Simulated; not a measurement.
The numbers below are computed, except where a source is named.
All-electron atom: Lr XX in [Xe] 4f14 5d10 5f4 6s1.5 6f0.5 (fractional occupations, a model configuration). Code: a radial shooting solver on a logarithmic mesh with Libxc functionals. Model: Dirac Kohn-Sham, PBE, spin-unpolarised, spherical densities, finite nucleus; open shells are shared between the two j in proportion to 2j + 1; Fermi nuclear charge, rms radius 5.95 fm (estimated from 0.836 A^(1/3) + 0.57 fm).

Normalised radial functions P(r) = r R(r) (large component), r in bohr:

| r | 5d5/2 | 6s1/2 | 5f5/2 |
|---|---|---|---|
| 0.000489 | 0.0000 | 0.0848 | 0.0000 |
| 0.0006522 | 0.0000 | 0.1009 | 0.0000 |
| 0.0008769 | 0.0000 | 0.1193 | 0.0000 |
| 0.00117 | 0.0000 | 0.1387 | 0.0000 |
| 0.00156 | 0.0001 | 0.1588 | 0.0000 |
| 0.002081 | 0.0002 | 0.1778 | 0.0000 |
| 0.002797 | 0.0005 | 0.1934 | 0.0000 |
| 0.003731 | 0.0012 | 0.2004 | 0.0000 |
| 0.004976 | 0.0027 | 0.1933 | 0.0000 |
| 0.00669 | 0.0060 | 0.1635 | 0.0001 |
| 0.008923 | 0.0128 | 0.1051 | 0.0003 |
| 0.0119 | 0.0267 | 0.0139 | 0.0008 |
| 0.01587 | 0.0540 | -0.1036 | 0.0022 |
| 0.02134 | 0.1062 | -0.2245 | 0.0059 |
| 0.02846 | 0.1930 | -0.2900 | 0.0150 |
| 0.03796 | 0.3228 | -0.2381 | 0.0362 |
| 0.05104 | 0.4854 | -0.0261 | 0.0841 |
| 0.06808 | 0.6055 | 0.2603 | 0.1758 |
| 0.0908 | 0.5606 | 0.4060 | 0.3304 |
| 0.1211 | 0.2242 | 0.1835 | 0.5384 |
| 0.1628 | -0.3760 | -0.3303 | 0.7261 |
| 0.2172 | -0.8285 | -0.5448 | 0.7193 |
| 0.2896 | -0.6400 | -0.0380 | 0.3643 |
| 0.3894 | 0.2885 | 0.6987 | -0.3380 |
| 0.5194 | 1.2250 | 0.5448 | -1.0319 |
| 0.6927 | 1.4215 | -0.5169 | -1.3132 |
| 0.9239 | 0.9039 | -1.2567 | -1.0460 |
| 1.242 | 0.3105 | -0.9549 | -0.5128 |
| 1.657 | 0.0545 | -0.3317 | -0.1452 |
| 2.21 | 0.0039 | -0.0484 | -0.0196 |
| 2.971 | 0.0001 | -0.0021 | -0.0009 |
| 3.963 | 0.0000 | 0.0000 | 0.0000 |

5d5/2: eigenvalue -550.78 eV, 2 radial nodes at r = 0.136, 0.360 bohr, <r> = 0.671 bohr, 90 % of the charge inside 0.958 bohr. 6s1/2: eigenvalue -423.24 eV, 5 radial nodes at r = 0.0123, 0.0524, 0.135, 0.294, 0.610 bohr, <r> = 0.986 bohr, 90 % of the charge inside 1.36 bohr. 5f5/2: eigenvalue -397.73 eV, 1 radial node at r = 0.342 bohr, <r> = 0.751 bohr, 90 % of the charge inside 1.10 bohr.

Cost: the run behind this took 0.18 s (wall time) on one thread of Arm Neoverse V2. The host was shared with other jobs, which can slow a run.
